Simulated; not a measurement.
Molecular dynamics of ClH₅Sn

Input:

```yaml
crystal:
  periodic: [false, false, false]
  atoms:
    - { symbol: Sn, position_ang: [-0.159085, -1.0e-06, -0.165626] }
    - { symbol: Cl, position_ang: [-0.333541, 8.0e-06, 2.773869] }
    - { symbol: H, position_ang: [1.467031, -7.0e-06, 0.292599] }
    - { symbol: H, position_ang: [-0.586607, 1.439306, -0.964133] }
    - { symbol: H, position_ang: [-0.586612, -1.439301, -0.964142] }
    - { symbol: H, position_ang: [-1.88708, -5.0e-06, 0.752106] }
    - { symbol: H, position_ang: [-1.469906, 0.0, 1.593128] }
basis:
  gaussian: { orbitals: def2-SVP }
hamiltonian:
  xc: hf
md:
  timestep: 0.5
  n_steps: 200
  ensemble: nve
  temperature: 100.0
  initial_velocities: maxwell_boltzmann
  seed: 4541
```

Command:

```bash
$ dft run input.yaml --threads 1 --pin off --max-ram 2048MiB --backend cpu --events-out ev --progress --plain --runs-dir out
```

It starts at the highest image of a converged band. Of that band: Neighbouring images differ by up to 1.7 eV, so the band resolves the path poorly. A vibrational analysis at the climbing image gives 2 clearly imaginary modes (1416i, 170i cm⁻¹): a point of higher order, so a lower path passes nearby.

Output, in part (one step line in 7, the closing report, with atoms numbered from 0):

```
md step     0: t =     0.00 fs  T =   100.0 K  F+E_penalty+E_count = -18381.29543061 eV  E_kin = 0.064630 eV  conserved = -18381.23080061 eV  (25 SCF iters)
md step     7: t =     3.50 fs  T =    64.4 K  F+E_penalty+E_count = -18381.27230656 eV  E_kin = 0.041627 eV  conserved = -18381.23067930 eV  (20 SCF iters)
md step    14: t =     7.00 fs  T =    46.8 K  F+E_penalty+E_count = -18381.26094727 eV  E_kin = 0.030246 eV  conserved = -18381.23070083 eV  (25 SCF iters)
md step    21: t =    10.50 fs  T =    44.5 K  F+E_penalty+E_count = -18381.25946997 eV  E_kin = 0.028775 eV  conserved = -18381.23069471 eV  (25 SCF iters)
md step    28: t =    14.00 fs  T =   121.9 K  F+E_penalty+E_count = -18381.30936274 eV  E_kin = 0.078815 eV  conserved = -18381.23054764 eV  (26 SCF iters)
md step    35: t =    17.50 fs  T =   422.8 K  F+E_penalty+E_count = -18381.50368440 eV  E_kin = 0.273272 eV  conserved = -18381.23041283 eV  (26 SCF iters)
md step    42: t =    21.00 fs  T =   989.6 K  F+E_penalty+E_count = -18381.87032770 eV  E_kin = 0.639553 eV  conserved = -18381.23077515 eV  (25 SCF iters)
md step    49: t =    24.50 fs  T =  1659.8 K  F+E_penalty+E_count = -18382.30377126 eV  E_kin = 1.072703 eV  conserved = -18381.23106815 eV  (26 SCF iters)
md step    56: t =    28.00 fs  T =  2207.6 K  F+E_penalty+E_count = -18382.65802090 eV  E_kin = 1.426800 eV  conserved = -18381.23122060 eV  (25 SCF iters)
md step    63: t =    31.50 fs  T =  2621.3 K  F+E_penalty+E_count = -18382.92530066 eV  E_kin = 1.694168 eV  conserved = -18381.23113298 eV  (26 SCF iters)
md step    70: t =    35.00 fs  T =  2941.6 K  F+E_penalty+E_count = -18383.13237395 eV  E_kin = 1.901153 eV  conserved = -18381.23122113 eV  (26 SCF iters)
md step    77: t =    38.50 fs  T =  3204.6 K  F+E_penalty+E_count = -18383.30230254 eV  E_kin = 2.071118 eV  conserved = -18381.23118492 eV  (27 SCF iters)
md step    84: t =    42.00 fs  T =  3414.8 K  F+E_penalty+E_count = -18383.43822019 eV  E_kin = 2.206972 eV  conserved = -18381.23124795 eV  (26 SCF iters)
md step    91: t =    45.50 fs  T =  3591.2 K  F+E_penalty+E_count = -18383.55223460 eV  E_kin = 2.320982 eV  conserved = -18381.23125236 eV  (26 SCF iters)
md step    98: t =    49.00 fs  T =  3708.9 K  F+E_penalty+E_count = -18383.62840445 eV  E_kin = 2.397087 eV  conserved = -18381.23131703 eV  (26 SCF iters)
md step   105: t =    52.50 fs  T =  3708.5 K  F+E_penalty+E_count = -18383.62815304 eV  E_kin = 2.396806 eV  conserved = -18381.23134741 eV  (27 SCF iters)
md step   112: t =    56.00 fs  T =  3574.7 K  F+E_penalty+E_count = -18383.54163649 eV  E_kin = 2.310306 eV  conserved = -18381.23133084 eV  (36 SCF iters)
md step   119: t =    59.50 fs  T =  3278.2 K  F+E_penalty+E_count = -18383.35004000 eV  E_kin = 2.118700 eV  conserved = -18381.23133991 eV  (36 SCF iters)
md step   126: t =    63.00 fs  T =  2883.9 K  F+E_penalty+E_count = -18383.09491635 eV  E_kin = 1.863848 eV  conserved = -18381.23106840 eV  (25 SCF iters)
md step   133: t =    66.50 fs  T =  2567.2 K  F+E_penalty+E_count = -18382.89012946 eV  E_kin = 1.659160 eV  conserved = -18381.23096975 eV  (25 SCF iters)
md step   140: t =    70.00 fs  T =  2500.0 K  F+E_penalty+E_count = -18382.84654316 eV  E_kin = 1.615765 eV  conserved = -18381.23077855 eV  (25 SCF iters)
md step   147: t =    73.50 fs  T =  2721.8 K  F+E_penalty+E_count = -18382.99003765 eV  E_kin = 1.759081 eV  conserved = -18381.23095686 eV  (26 SCF iters)
md step   154: t =    77.00 fs  T =  3088.7 K  F+E_penalty+E_count = -18383.22711193 eV  E_kin = 1.996204 eV  conserved = -18381.23090819 eV  (35 SCF iters)
md step   161: t =    80.50 fs  T =  3453.7 K  F+E_penalty+E_count = -18383.46309759 eV  E_kin = 2.232105 eV  conserved = -18381.23099254 eV  (36 SCF iters)
md step   168: t =    84.00 fs  T =  3701.4 K  F+E_penalty+E_count = -18383.62304742 eV  E_kin = 2.392209 eV  conserved = -18381.23083859 eV  (25 SCF iters)
md step   175: t =    87.50 fs  T =  3818.6 K  F+E_penalty+E_count = -18383.69884659 eV  E_kin = 2.467977 eV  conserved = -18381.23086922 eV  (26 SCF iters)
md step   182: t =    91.00 fs  T =  3734.2 K  F+E_penalty+E_count = -18383.64416650 eV  E_kin = 2.413445 eV  conserved = -18381.23072173 eV  (26 SCF iters)
md step   189: t =    94.50 fs  T =  3523.5 K  F+E_penalty+E_count = -18383.50781105 eV  E_kin = 2.277231 eV  conserved = -18381.23057984 eV  (26 SCF iters)
md step   196: t =    98.00 fs  T =  3255.3 K  F+E_penalty+E_count = -18383.33444946 eV  E_kin = 2.103872 eV  conserved = -18381.23057707 eV  (26 SCF iters)
md step   200: t =   100.00 fs  T =  3102.2 K  F+E_penalty+E_count = -18383.23608259 eV  E_kin = 2.004935 eV  conserved = -18381.23114782 eV  (26 SCF iters)
Total energy: -18383.23608259 eV, -675.5714654303 hartree
Atom 0 at    -0.093878     0.001250    -0.091815 Å, force    -0.291691    -0.373183     2.213755 eV/Å
Atom 1 at    -0.036092     0.002973     2.626220 Å, force     0.033869     0.027687    -2.738542 eV/Å
Atom 2 at     1.449441    -0.202686    -0.735673 Å, force     0.346844     0.066912     0.208494 eV/Å
Atom 3 at    -0.775416     1.487201    -0.533412 Å, force    -0.070111     0.012088     0.143580 eV/Å
Atom 4 at    -1.013898    -1.392054    -0.472387 Å, force    -0.018877     0.266485     0.172763 eV/Å
Atom 5 at   -10.235642     0.012629    -0.826219 Å, force     0.156871     0.067986    -0.242295 eV/Å
Atom 6 at   -10.627895    -0.156702    -0.222624 Å, force    -0.156906    -0.067975     0.242246 eV/Å
Dipole moment:    -0.017666     0.031132    -0.958978 e Å
```

All steps were run. The conserved energy stayed within 0.088 meV per atom of its start (net change -0.05 meV per atom), so the integration is sound. The kinetic energy rose, since the run started high on the potential surface and went downhill. It ends in pieces (ClH3Sn + H2), so much of that is their flight and rotation, not heat. A run of 0.1 ps of so small a system gives no equilibrium averages. The orbitals stay closed-shell, which can raise the energy where a bond breaks towards radicals; this wasn't checked here.

Between its relaxed ends the band would form Sn1–H6, Cl2–H7 and break Sn1–Cl2, H6–H7. These pairs go: Sn1–H6 1.96 → 10.17 Å, Cl2–H7 1.64 → 10.97 Å, Sn1–Cl2 2.94 → 2.72 Å, H6–H7 0.94 → 0.74 Å. In the last frame they stand as before the step (other bonds may differ from the relaxed reactants and products). It ends as ClH3Sn + H2. Pairs count as bonded within 1.25 times the sum of covalent radii (0.12 Å more for H–H).

Last frame:

```xyz
7
Properties=species:S:1:pos:R:3
Sn -0.094 0.001 -0.092
Cl -0.036 0.003 2.626
H 1.449 -0.203 -0.736
H -0.775 1.487 -0.533
H -1.014 -1.392 -0.472
H -10.236 0.013 -0.826
H -10.628 -0.157 -0.223
```

Run time: 3.9 min on 1 thread of Arm Neoverse V1 (shared host), peak memory 0.12 GiB.
